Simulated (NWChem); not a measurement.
All runs are NWChem calculations. System: C₂H₆O₂, charge 1, spin multiplicity 2, at the geometry of a parent with another charge or spin, in a state set for the comparison that need not be this species' ground state. Its SCF solution wasn't tested for a lower state. Level: UHF/def2-TZVP.

Job file:

```
start mol
memory heap 200 mb stack 900 mb global 1100 mb
charge 1
geometry units angstroms nocenter noautoz noautosym
  O      1.339367    -0.514022     0.016748
  C      0.621185     0.671967    -0.236967
  C     -0.818005     0.259084    -0.452578
  O     -1.308448    -0.434967     0.655628
  H      2.202080    -0.289563     0.375838
  H      0.670932     1.363470     0.626248
  H      1.003717     1.207947    -1.128212
  H     -1.443777     1.152777    -0.606899
  H     -0.876510    -0.347878    -1.380227
  H     -0.622880    -1.081139     0.871515
end
basis spherical
  * library def2-tzvp
end
scf
  uhf
  nopen 1
  maxiter 100
  thresh 1e-7
  semidirect memsize 60000000 filesize 0
  # guess.movecs holds the orbitals of an unrestricted PBE0 run
  vectors input guess.movecs output mol.movecs
end
task scf energy
```

NWChem printed:

```
             Northwest Computational Chemistry Package (NWChem) 7.3.0
             --------------------------------------------------------

                                NWChem Input Module
                                -------------------

 Scaling coordinates for geometry "geometry" by  1.889725989
 (inverse scale =  0.529177249)

                             Geometry "geometry" -> ""
                             -------------------------

 Output coordinates in angstroms (scale by  1.889725989 to convert to a.u.)

  No.       Tag          Charge          X              Y              Z
 ---- ---------------- ---------- -------------- -------------- --------------
    1 O                    8.0000     1.33936700    -0.51402200     0.01674800
    2 C                    6.0000     0.62118500     0.67196700    -0.23696700
    3 C                    6.0000    -0.81800500     0.25908400    -0.45257800
    4 O                    8.0000    -1.30844800    -0.43496700     0.65562800
    5 H                    1.0000     2.20208000    -0.28956300     0.37583800
    6 H                    1.0000     0.67093200     1.36347000     0.62624800
    7 H                    1.0000     1.00371700     1.20794700    -1.12821200
    8 H                    1.0000    -1.44377700     1.15277700    -0.60689900
    9 H                    1.0000    -0.87651000    -0.34787800    -1.38022700
   10 H                    1.0000    -0.62288000    -1.08113900     0.87151500

 Effective nuclear repulsion energy (a.u.)     134.5607680249

            Nuclear Dipole moment (a.u.)
            ----------------------------
        X                 Y               Z
 ---------------- ---------------- ----------------
    -0.0000113384     0.0000151178     0.0000018897


 Summary of "ao basis" -> "" (spherical)
 ------------------------------------------------------------------------------
       Tag                 Description            Shells   Functions and Types
 ---------------- ------------------------------  ------  ---------------------
 *                         def2-tzvp                  on all atoms

 Summary of "ao basis" -> "ao basis" (spherical)
 ------------------------------------------------------------------------------
       Tag                 Description            Shells   Functions and Types
 ---------------- ------------------------------  ------  ---------------------
 O                         def2-tzvp                11       31   5s3p2d1f
 C                         def2-tzvp                11       31   5s3p2d1f
 H                         def2-tzvp                 4        6   3s1p

                                 NWChem SCF Module
                                 -----------------

  ao basis        = "ao basis"
  functions       =   160
  atoms           =    10
  alpha electrons =    17
  beta  electrons =    16
  charge          =   1.00
  wavefunction    = UHF
  use symmetry    = F
  symmetry adapt  = F

 Summary of "ao basis" -> "ao basis" (spherical)
 ------------------------------------------------------------------------------
       Tag                 Description            Shells   Functions and Types
 ---------------- ------------------------------  ------  ---------------------
 O                         def2-tzvp                11       31   5s3p2d1f
 C                         def2-tzvp                11       31   5s3p2d1f
 H                         def2-tzvp                 4        6   3s1p

 Forming initial guess at       0.2s

 Starting SCF solution at       0.2s

 ----------------------------------------------
         Quadratically convergent UHF

 Convergence threshold     :          1.000E-07
 Maximum no. of iterations :          100
 Integral*density screening:          1.000E-09
 ----------------------------------------------

              iter       energy          gnorm     gmax       time
             ----- ------------------- --------- --------- --------
                 1     -228.6284036804  6.51D-01  9.61D-02     11.3
  ga_iter_lsolve: convergence stagnant ... aborting solve

 Disabled NR: increased maxiter to 110

                 2     -228.6662295482  2.96D-01  5.10D-02     29.0
                 3     -228.6802863437  2.87D-01  4.24D-02     37.6
                 4     -228.6871796344  9.53D-02  1.75D-02     46.5
                 5     -228.6888573911  4.10D-02  9.27D-03     51.1
                 6     -228.6892768687  2.28D-02  3.41D-03     60.5
                 7     -228.6893596913  7.96D-03  1.75D-03     65.2
                 8     -228.6893774387  5.91D-03  9.75D-04     74.2
                 9     -228.6893814895  2.85D-03  3.76D-04     83.8
                10     -228.6893829987  1.94D-03  3.99D-04     93.2
                11     -228.6893834830  1.29D-03  2.35D-04     99.7
                12     -228.6893838427  1.35D-03  2.28D-04    106.3
                13     -228.6893840507  5.04D-04  9.39D-05    115.0
                14     -228.6893840798  2.54D-04  4.71D-05    119.2
                15     -228.6893840896  1.62D-04  3.97D-05    127.1
                16     -228.6893840925  7.34D-05  9.59D-06    135.1
                17     -228.6893840932  3.55D-05  9.09D-06    144.5
                18     -228.6893840933  1.53D-05  2.68D-06    153.4
                19     -228.6893840933  1.50D-05  4.34D-06    162.7
                20     -228.6893840934  7.49D-06  1.79D-06    171.9
                21     -228.6893840934  6.11D-06  1.14D-06    181.2
                22     -228.6893840934  3.98D-06  9.30D-07    190.6
                23     -228.6893840934  1.86D-06  1.73D-07    199.1
[...]
    67     -0.844823   3 C  s               151      0.617587   9 H  s
   133      0.568093   6 H  s                76      0.514785   3 C  pz
     5     -0.509580   1 O  s                36     -0.486610   2 C  s
   127      0.484771   5 H  s                45     -0.291501   2 C  pz

 Vector   19  Occ=0.000000D+00  E=-2.235016D-02
              MO Center= -7.7D-02,  9.7D-01, -4.4D-01, r^2= 7.1D+00
   Bfn.  Coefficient  Atom+Function         Bfn.  Coefficient  Atom+Function
  ----- ------------  ---------------      ----- ------------  ---------------
    36      2.931587   2 C  s                67      1.675953   3 C  s
   145     -1.618393   8 H  s               133     -1.488283   6 H  s
   139     -1.493393   7 H  s               151     -1.090917   9 H  s
    98     -0.739211   4 O  s                74     -0.657440   3 C  px
   127     -0.632421   5 H  s               157      0.573624  10 H  s

 Vector   20  Occ=0.000000D+00  E=-8.007396D-03
              MO Center=  5.5D-01,  4.5D-02, -4.2D-01, r^2= 8.0D+00
   Bfn.  Coefficient  Atom+Function         Bfn.  Coefficient  Atom+Function
  ----- ------------  ---------------      ----- ------------  ---------------
    67      4.042986   3 C  s                36     -2.885600   2 C  s
   151     -2.033814   9 H  s               133      1.014427   6 H  s
    43      1.000318   2 C  px              127      0.995939   5 H  s
   145     -0.943797   8 H  s                74      0.678367   3 C  px
    76     -0.554266   3 C  pz                5     -0.482322   1 O  s

                     UHF Final Beta Molecular Orbital Analysis
                     -----------------------------------------

 Vector   14  Occ=1.000000D+00  E=-7.714869D-01
              MO Center= -3.6D-01,  2.3D-01, -2.7D-01, r^2= 2.4D+00
   Bfn.  Coefficient  Atom+Function         Bfn.  Coefficient  Atom+Function
  ----- ------------  ---------------      ----- ------------  ---------------
    68      0.216459   3 C  px              144     -0.199863   8 H  s
    71      0.196494   3 C  px               69     -0.164312   3 C  py
    37     -0.158125   2 C  px                7     -0.151341   1 O  py

 Vector   15  Occ=1.000000D+00  E=-7.258120D-01
              MO Center=  6.8D-01,  6.8D-02, -5.2D-02, r^2= 2.1D+00
   Bfn.  Coefficient  Atom+Function         Bfn.  Coefficient  Atom+Function
  ----- ------------  ---------------      ----- ------------  ---------------
     7      0.261034   1 O  py               10      0.234905   1 O  py
    38     -0.187950   2 C  py               68      0.169157   3 C  px
    71      0.165400   3 C  px               41     -0.163119   2 C  py
     5     -0.151118   1 O  s

 Vector   16  Occ=1.000000D+00  E=-6.619200D-01
              MO Center=  1.1D+00,  8.7D-02, -1.1D-01, r^2= 1.7D+00
   Bfn.  Coefficient  Atom+Function         Bfn.  Coefficient  Atom+Function
  ----- ------------  ---------------      ----- ------------  ---------------
     8      0.355515   1 O  pz               11      0.324112   1 O  pz
    14      0.247203   1 O  pz               39     -0.179432   2 C  pz
   138      0.168282   7 H  s               132     -0.165508   6 H  s
    42     -0.161535   2 C  pz

 Vector   17  Occ=0.000000D+00  E=-2.493352D-01
              MO Center= -1.1D+00, -3.5D-01,  4.2D-01, r^2= 1.6D+00
   Bfn.  Coefficient  Atom+Function         Bfn.  Coefficient  Atom+Function
  ----- ------------  ---------------      ----- ------------  ---------------
   106      0.282475   4 O  py              100      0.243297   4 O  py
   107      0.242658   4 O  pz              151      0.232004   9 H  s
   103      0.229123   4 O  py              101      0.214796   4 O  pz
   104      0.201272   4 O  pz              105      0.191224   4 O  px
   139      0.164119   7 H  s               150      0.162527   9 H  s

 Vector   18  Occ=0.000000D+00  E=-5.835551D-02
              MO Center= -1.3D-01, -9.6D-01,  7.2D-01, r^2= 5.0D+00
   Bfn.  Coefficient  Atom+Function         Bfn.  Coefficient  Atom+Function
  ----- ------------  ---------------      ----- ------------  ---------------
   157      1.400498  10 H  s                67     -1.019300   3 C  s
    98     -0.959924   4 O  s               151      0.712247   9 H  s
   133      0.640819   6 H  s                36     -0.569072   2 C  s
   127      0.553569   5 H  s                76      0.537900   3 C  pz
     5     -0.530197   1 O  s               145      0.352229   8 H  s

 Vector   19  Occ=0.000000D+00  E=-1.863365D-02
              MO Center= -1.8D-01,  1.0D+00, -3.2D-01, r^2= 7.2D+00
   Bfn.  Coefficient  Atom+Function         Bfn.  Coefficient  Atom+Function
  ----- ------------  ---------------      ----- ------------  ---------------
    36      2.908232   2 C  s               145     -1.814395   8 H  s
    67      1.547064   3 C  s               133     -1.429337   6 H  s
   139     -1.418766   7 H  s               151     -0.858543   9 H  s
    98     -0.736824   4 O  s               157      0.712956  10 H  s
    74     -0.694990   3 C  px              127     -0.625789   5 H  s

 center of mass
 --------------
 x =  -0.02822023 y =  -0.06046810 z =   0.03742486

 moments of inertia (a.u.)
 ------------------
         122.648427672674          -4.775640711522          32.127146123104
          -4.775640711522         332.858768434871          34.892993927404
          32.127146123104          34.892993927404         349.344027250997

  Mulliken analysis of the total density
  --------------------------------------

    Atom       Charge   Shell Charges
 -----------   ------   -------------------------------------------------------
    1 O    8     8.55   0.79  1.18  0.56  0.95  0.32  1.86  2.06  0.80  0.00  0.03  0.00
    2 C    6     6.02   0.85  1.12  0.48  0.66  0.09  1.20  1.24  0.21  0.03  0.12  0.01
    3 C    6     6.07   0.85  1.12  0.49  0.68  0.05  1.22  1.31  0.21  0.03  0.09  0.01
    4 O    8     7.95   0.79  1.18  0.60  1.02  0.22  1.78  1.89  0.42  0.00  0.03  0.00
    5 H    1     0.62   0.24  0.31  0.02  0.05
    6 H    1     0.84   0.26  0.49  0.07  0.02
    7 H    1     0.83   0.26  0.48  0.07  0.02
    8 H    1     0.80   0.26  0.46  0.06  0.02
    9 H    1     0.76   0.25  0.44  0.05  0.02
   10 H    1     0.55   0.23  0.27  0.01  0.04

  Mulliken analysis of the alpha density
  --------------------------------------

    Atom       Charge   Shell Charges
 -----------   ------   -------------------------------------------------------
    1 O    8     4.28   0.40  0.59  0.28  0.47  0.16  0.93  1.03  0.40  0.00  0.01  0.00
    2 C    6     3.04   0.43  0.56  0.24  0.33  0.05  0.61  0.63  0.10  0.02  0.06  0.01
    3 C    6     2.98   0.43  0.56  0.24  0.33  0.02  0.60  0.63  0.10  0.02  0.05  0.01
    4 O    8     4.48   0.40  0.59  0.31  0.52  0.11  1.13  1.16  0.24  0.00  0.02  0.00
    5 H    1     0.31   0.12  0.15  0.01  0.02
    6 H    1     0.42   0.13  0.24  0.04  0.01
    7 H    1     0.42   0.13  0.24  0.03  0.01
    8 H    1     0.40   0.13  0.23  0.03  0.01
    9 H    1     0.43   0.14  0.25  0.03  0.01
   10 H    1     0.25   0.11  0.12  0.01  0.02

   Mulliken analysis of the beta density
   -------------------------------------

    Atom       Charge   Shell Charges
 -----------   ------   -------------------------------------------------------
    1 O    8     4.28   0.40  0.59  0.28  0.47  0.16  0.93  1.03  0.40  0.00  0.01  0.00
    2 C    6     2.98   0.43  0.56  0.24  0.33  0.04  0.59  0.61  0.10  0.02  0.06  0.01
    3 C    6     3.09   0.43  0.56  0.25  0.35  0.03  0.62  0.68  0.12  0.01  0.04  0.00
    4 O    8     3.48   0.40  0.59  0.28  0.50  0.11  0.66  0.73  0.18  0.00  0.02  0.00
    5 H    1     0.31   0.12  0.15  0.01  0.02
    6 H    1     0.42   0.13  0.24  0.03  0.01
    7 H    1     0.41   0.13  0.24  0.03  0.01
    8 H    1     0.40   0.13  0.23  0.03  0.01
    9 H    1     0.34   0.11  0.19  0.02  0.01
   10 H    1     0.30   0.12  0.15  0.01  0.02

   Mulliken analysis of the spin density
   -------------------------------------

    Atom       Charge   Shell Charges
 -----------   ------   -------------------------------------------------------
    1 O    8    -0.00  -0.00  0.00 -0.00 -0.00  0.00 -0.00 -0.00  0.00  0.00  0.00  0.00
    2 C    6     0.06   0.00 -0.00  0.00  0.01  0.00  0.02  0.02  0.00  0.00  0.00  0.00
    3 C    6    -0.12  -0.00  0.00 -0.01 -0.01 -0.01 -0.02 -0.05 -0.02  0.00  0.01  0.00
    4 O    8     1.00   0.00 -0.00  0.03  0.02 -0.01  0.47  0.43  0.06 -0.00 -0.00 -0.00
    5 H    1     0.00   0.00  0.00 -0.00 -0.00
    6 H    1    -0.00  -0.00 -0.00  0.00  0.00
    7 H    1     0.00   0.00  0.00  0.00  0.00
    8 H    1     0.01   0.00  0.00  0.00 -0.00
    9 H    1     0.09   0.03  0.05  0.01  0.00
   10 H    1    -0.04  -0.01 -0.03 -0.00  0.00

       Multipole analysis of the density wrt the origin
       ------------------------------------------------

     L   x y z        total         alpha         beta         nuclear
     -   - - -        -----         -----         ----         -------
     0   0 0 0      1.000000    -17.000000    -16.000000     34.000000

     1   1 0 0     -0.548604      0.873368     -1.421960     -0.000011

------------------------------------------------------------
EAF file 0: "./mol.aoints.0" size=524288 bytes
------------------------------------------------------------
               write      read    awrite     aread      wait
               -----      ----    ------     -----      ----
     calls:        1        52         0         0         0
   data(b): 5.24e+05  2.73e+07  0.00e+00  0.00e+00
   time(s): 0.00e+00  0.00e+00  0.00e+00  0.00e+00  0.00e+00
rate(mb/s): 0.00e+00  0.00e+00
------------------------------------------------------------

     1   0 1 0      0.182400      0.452243     -0.269858      0.000015
     1   0 0 1      0.228728     -0.350168      0.578894      0.000002

     2   2 0 0    -10.481749    -86.698202    -80.642668    156.859122
     2   1 1 0      2.070581     -1.992173      0.199502      3.863252
     2   1 0 1      1.213855      8.383025      5.996534    -13.165704
     2   0 2 0    -14.135609    -30.465849    -29.236943     45.567184
     2   0 1 1     -1.978643      9.655145      9.038023    -20.671811
     2   0 0 2    -13.967561    -25.808655    -23.319977     35.161071

 Task  times  cpu:      232.7s     wall:      232.7s

 Total times  cpu:      232.7s     wall:      232.7s
```
